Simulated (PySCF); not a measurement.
Isomers of C5H5F3O2, mass 154.024 u with the commonest isotopes. The calculation used PBE0/def2-SVPD in PySCF (dipole) on a GFN2-xTB geometry, gas phase. One conformer each, none proved a minimum here; rigid rotors.

Question: Order these by dipole moment, largest first.
A. `[F:1][C:2]([F:3])([F:4])[O:5][C@@H:6]1[CH:7]=[CH:8][CH2:9][O:10]1` with C2–O5–C6–C7 178°, O5–C6–C7–C8 -108°, C7–C8–C9–O10 -7°, C8–C9–O10–C6 14°, O5–C6–O10–C9 99°
B. `[CH2:1]=[C:2]([C:3](=[O:4])[O:5][CH2:6][F:7])[CH:8]([F:9])[F:10]` with C1–C2–C3–O4 -163°, C2–C3–O5–C6 -175°, C3–O5–C6–F7 95°, C1–C2–C8–F9 25°
C. `[O:1]=[CH:2][O:3][C:4]1([C:5]([F:6])([F:7])[F:8])[CH2:9][CH2:10]1` with O1–C2–O3–C4 3°, C2–O3–C4–C5 92°
D. `[O:1]=[CH:2][CH2:3][O:4][CH2:5][C:6]([F:7])=[C:8]([F:9])[F:10]` with O1–C2–C3–O4 5°, C2–C3–O4–C5 -65°, C3–O4–C5–C6 -69°, O4–C5–C6–F7 87°

Answer: A (4.27 D), C (2.84 D), B (2.31 D), D (1.75 D).

Question: Order these by radius of gyration √(Σ m r²/M), smallest first.
A. `[F:1][C:2]([F:3])([F:4])[O:5][C@@H:6]1[CH:7]=[CH:8][CH2:9][O:10]1` with C2–O5–C6–C7 178°, O5–C6–C7–C8 -108°, C7–C8–C9–O10 -7°, C8–C9–O10–C6 14°, O5–C6–O10–C9 99°
B. `[O:1]=[CH:2][O:3][C:4]1([C:5]([F:6])([F:7])[F:8])[CH2:9][CH2:10]1` with O1–C2–O3–C4 3°, C2–O3–C4–C5 92°
C. `[CH2:1]=[C:2]([C:3](=[O:4])[O:5][CH2:6][F:7])[CH:8]([F:9])[F:10]` with C1–C2–C3–O4 -163°, C2–C3–O5–C6 -175°, C3–O5–C6–F7 95°, C1–C2–C8–F9 25°
D. `[O:1]=[CH:2][CH2:3][O:4][CH2:5][C:6]([F:7])=[C:8]([F:9])[F:10]` with O1–C2–C3–O4 5°, C2–C3–O4–C5 -65°, C3–O4–C5–C6 -69°, O4–C5–C6–F7 87°

Answer: B (1.943 Å), A (2.096 Å), D (2.393 Å), C (2.420 Å).

Question: Order these by rotational constant B, smallest first.
A. `[O:1]=[CH:2][O:3][C:4]1([C:5]([F:6])([F:7])[F:8])[CH2:9][CH2:10]1` with O1–C2–O3–C4 3°, C2–O3–C4–C5 92°
B. `[CH2:1]=[C:2]([C:3](=[O:4])[O:5][CH2:6][F:7])[CH:8]([F:9])[F:10]` with C1–C2–C3–O4 -163°, C2–C3–O5–C6 -175°, C3–O5–C6–F7 95°, C1–C2–C8–F9 25°
C. `[F:1][C:2]([F:3])([F:4])[O:5][C@@H:6]1[CH:7]=[CH:8][CH2:9][O:10]1` with C2–O5–C6–C7 178°, O5–C6–C7–C8 -108°, C7–C8–C9–O10 -7°, C8–C9–O10–C6 14°, O5–C6–O10–C9 99°
D. `[O:1]=[CH:2][CH2:3][O:4][CH2:5][C:6]([F:7])=[C:8]([F:9])[F:10]` with O1–C2–C3–O4 5°, C2–C3–O4–C5 -65°, C3–O4–C5–C6 -69°, O4–C5–C6–F7 87°

Answer: B (638.7 MHz), D (667.6 MHz), C (880.8 MHz), A (1234 MHz).

```
                SMILES  point group  Ia (u·Å²)  Ib (u·Å²)  Ic (u·Å²)      κ  μa (D)  μb (D)  μc (D)
      O=CCOCC(F)=C(F)F           C1     174.89     757.05     832.32  -0.95    0.42    0.29    1.67
   O=COC1(C(F)(F)F)CC1           C1     261.11     409.69     492.15  -0.55    0.71    2.45    1.25
    C=C(C(=O)OCF)C(F)F           C1     160.20     791.30     852.42  -0.96    1.20    1.45    1.35
FC(F)(F)O[C@@H]1C=CCO1           C1     165.08     573.76     614.09  -0.95    4.19    0.86    0.04
```

Timing: 4 timed runs behind this (TDDFT PBE0/def2-SVPD; inputs of 15 atoms) took 30 to 65 s of wall time each, on one thread of AMD EPYC 9R45 or Arm Neoverse V1. The hosts were shared with other jobs.
